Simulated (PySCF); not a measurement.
H2F2SSi (SMILES F[SiH](F)S), singlet, geometry from GFN2-xTB; HF/6-31G, TDA (PySCF).

Starting point, a job that works:

PySCF was given this input:
```python
from pyscf import gto, scf, tdscf

mol = gto.M(
    atom='''
Si   -0.43294657    0.19464555    0.35920645
F    -1.56097505   -0.68912823   -0.32481742
F    -0.49406170    1.57197833   -0.44174029
S     1.45055031   -0.72034231    0.01238124
H    -0.78645530    0.43973871    1.72912091
H     2.13423290    0.41504970   -0.05709177
''',
    basis='6-31g',
    verbose=3,
)

mf = scf.RHF(mol)
mf.kernel()
td = mf.TDA()
td.nstates = 5
td.kernel()
td.analyze()
```

It converges to -886.44995 Eh.

Edit:
```diff
 mf.kernel()
-td = mf.TDA()
+td = mf.TDDFT_TDA()
 td.nstates = 5
```

What happens when this is run?

The class name is misspelt. The run stops with an error: `AttributeError: 'RHF' object has no attribute 'TDDFT_TDA'`.

Edit:
```diff
 td.nstates = 5
+td.max_cycle = 1
 td.kernel()
```

What happens when this is run?

td.max_cycle is too small. The run doesn't converge: `TD-SCF states [0, 1, 2, 3, 4] not converged.`.

Edit:
```diff
 mf = scf.RHF(mol)
+mf.max_cycle = 2
 mf.kernel()
```

What happens when this is run?

The response ran on an unconverged SCF. The run doesn't converge: `WARN: Ground state SCF is not converged`.
